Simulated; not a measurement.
Reactions of H4Se3Si (`[SeH][SiH]([SeH])[SeH]`).

Program: an electronic-structure code. Geometries: PBE0-D4/def2-TZVP. ΔE: electronic, gas phase. CCSD(T)/CBS is the MP2 limit (def2-TZVPP, def2-QZVPP) plus CCSD(T) − MP2 in def2-TZVPP, frozen cores. This one scheme is used for every species. Functionals use def2-TZVPP. For Ga, Ge, Se outer-core shells are correlated without core-valence functions, which leaves a few kJ/mol of doubt a bond. Scalar relativity is left out up to krypton. One conformer a species, not always the lowest.

| reaction | PBE-D4 (kJ/mol) | CCSD(T)/CBS(def2) (kJ/mol) |
| --- | --- | --- |
| `[SeH][SiH]([SeH])[SeH]` + `CS[SiH3]` → `CS[SiH2][SeH]` + `[SeH][SiH2][SeH]` | -1 | -1 |
| `[SeH][SiH]([SeH])[SeH]` + `OC(S)S` → `OC(S)(S)[SeH]` + `[SeH][SiH2][SeH]` | 121 | 122 |
| `[SeH][SiH]([SeH])[SeH]` + `[F][GaH2]` → `[F][GaH][SeH]` + `[SeH][SiH2][SeH]` | -39 | -43 |
| `[SeH][SiH]([SeH])[SeH]` + `[F][GeH]([F])[Cl]` → `[F][Ge]([F])([Cl])[SeH]` + `[SeH][SiH2][SeH]` | 9 | 12 |
| `[SeH][SiH]([SeH])[SeH]` + `BCN=C` → `BC/N=C/[SeH]` + `[SeH][SiH2][SeH]` | 86 | 96 |
| `[SeH][SiH]([SeH])[SeH]` + `COC` → `COC[SeH]` + `[SeH][SiH2][SeH]` | 98 | 102 |
| `[SeH][SiH]([SeH])[SeH]` + `C[O][Ge]([F])([F])[SeH]` → `[SeH][Si]([SeH])([SeH])[SeH]` + `C[O][GeH]([F])[F]` | -12 | -12 |
| `[SeH][SiH]([SeH])[SeH]` + `[CH3][GeH]([CH3])[Cl]` → `[CH3][Ge]([CH3])([Cl])[SeH]` + `[SeH][SiH2][SeH]` | -2 | -2 |
| `[SeH][SiH]([SeH])[SeH]` + BH₃ → `B[SeH]` + `[SeH][SiH2][SeH]` | -40 | -32 |
| `[SeH][SiH]([SeH])[SeH]` + `[SiH3][SiH3]` → `[SiH3][SiH2][SeH]` + `[SeH][SiH2][SeH]` | 7 | 5 |

Largest T1 diagnostic: 0.014, for `[F][GaH2]`.

Wall-clock times of runs on species here (4 to 12 atoms): PBE-D4/def2-TZVPP single point (23 runs), 0.65 to 14 s each on 2 to 4 threads, plus one NVIDIA H100 GPU for 2 of the runs; PBE0-D4/def2-TZVP vibrational analysis (17 runs), 3.5 s to 8.5 min each on 2 to 4 threads, plus one NVIDIA H100 GPU for one of the runs. They ran on various AMD EPYC and Arm Neoverse processors (where recorded). Some hosts and some GPUs were shared, and the program was a development build.
